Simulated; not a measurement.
Values are calculated unless marked as measured or tabulated.
All-electron atom: Ca8+ in [Ne] 3s2. Code: a radial shooting solver on a logarithmic mesh with Libxc functionals. Model: non-relativistic Kohn-Sham, PBE, spin-polarised, spherical densities, point nucleus.

Radial electron density D(r) = 4 pi r^2 rho(r):

r (bohr),D(r) (e/bohr)
0.003946,0.8944
0.004936,1.346
0.006225,2.032
0.007788,2.988
0.009822,4.381
0.01229,6.214
0.0155,8.694
0.01939,11.65
0.02426,15.03
0.03059,18.61
0.03827,21.54
0.04826,23.27
0.06038,23.08
0.07614,21.00
0.09526,18.19
0.1201,16.40
0.1503,17.29
0.188,20.52
0.2371,23.63
0.2967,23.10
0.3741,17.79
0.4681,10.66
0.5903,5.259
0.7385,3.321
0.9314,2.829
1.165,1.950
1.458,0.8282
1.838,0.1821
2.3,0.02014
2.9,0.0008063

D(r) has 2 maxima, at r = 0.0527, 0.259 bohr, and minima at 0.125 bohr, inside which lie 2.16 electrons.

Cost: the run behind this took 0.09 s on one thread (processor not recorded).
